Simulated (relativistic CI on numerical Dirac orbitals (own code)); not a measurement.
Computed by Dirac-Coulomb-Breit CI, KLI orbitals optimised for each configuration, a model potential for QED, unscaled Slater integrals (own radial code, finite nucleus).

CI space (outside the closed core [Ar]): 3d10 4s2, 3d10 4s 4p, 3d10 4p2, 3d10 4s 4d, 3d10 4s 4f, 3d10 4d2, 3d10 4f2, 3d10 4p 4d, 3d10 4p 4f, 3d10 4d 4f, 3d10 4s 5s, 3d10 4s 5p, 3d10 4s 5d, 3d10 4s 5f, 3d10 4s 5g, 3d10 4s 6s, 3d9 4s2 4p, 3d10 4s 6p, 3d10 4s 6d, 3d10 4s 6f, 3d9 4s2 4d, 3d10 4s 7s, 3d9 4s2 4f, 3d9 4s2 5s, 3d9 4s2 5p, 3d9 4s2 5d. Double excitations out of closed p, d and f shells are left out; levels of such configurations are missing from the list, as are those of other unlisted configurations, and high levels can miss mixing partners. These lack a partner that the ground configuration has and come out too high: 3d9 4s2 4p, 3d9 4s2 4d, 3d9 4s2 4f, 3d9 4s2 5s, 3d9 4s2 5p.

At this charge energies of transitions that change n are usually good to better than 1 %, and those within a shell (Δn = 0) to a few per cent.

Outline of the computed level scheme of Cn LXXXIII. Lowest level of each configuration: 3d10 4s2 1S_0 at 0.00 eV; 3d10 4s 4p 3P°_0 at 186.25 eV; 3d10 4p2 3P_0 at 422.50 eV; 3d10 4s 4d 3D_1 at 1462.04 eV; 3d10 4p 4d 3F°_2 at 1657.88 eV; 3d10 4s 4f 3F°_2 at 1937.33 eV; 3d10 4p 4f 3G_3 at 2141.70 eV; 3d10 4d2 3F_2 at 2937.56 eV.

Some strong electric-dipole decays among the lowest 45 levels: 3d10 4d2 3P_0 → 3d10 4p 4d 3D°_1 (6.1e+13 s⁻¹); 3d10 4p2 1S_0 → 3d10 4s 4p 1P°_1 (5.2e+13 s⁻¹); 3d10 4s 4d 3D_2 → 3d10 4s 4p 3P°_1 (4.2e+13 s⁻¹); 3d10 4p 4d 3D°_1 → 3d10 4p2 3P_0 (4.1e+13 s⁻¹); 3d10 4p 4d 3F°_3 → 3d10 4s 4d 3D_2 (3.7e+13 s⁻¹); 3d10 4s 4p 1P°_1 → 3d10 4s2 1S_0 (3.6e+13 s⁻¹); 3d10 4d2 3F_2 → 3d10 4p 4d 3F°_2 (3.1e+13 s⁻¹); 3d10 4d2 3P_1 → 3d10 4p 4d 3P°_2 (3.1e+13 s⁻¹).

LS names give the leading component of a level, which can be under half, so a name can repeat, a term be missing and a line seem to break the LS rules.

Timing: the run behind this took 3.1 s of wall time on one thread of Intel Xeon Platinum 8375C (Ice Lake). The host was shared with other jobs.
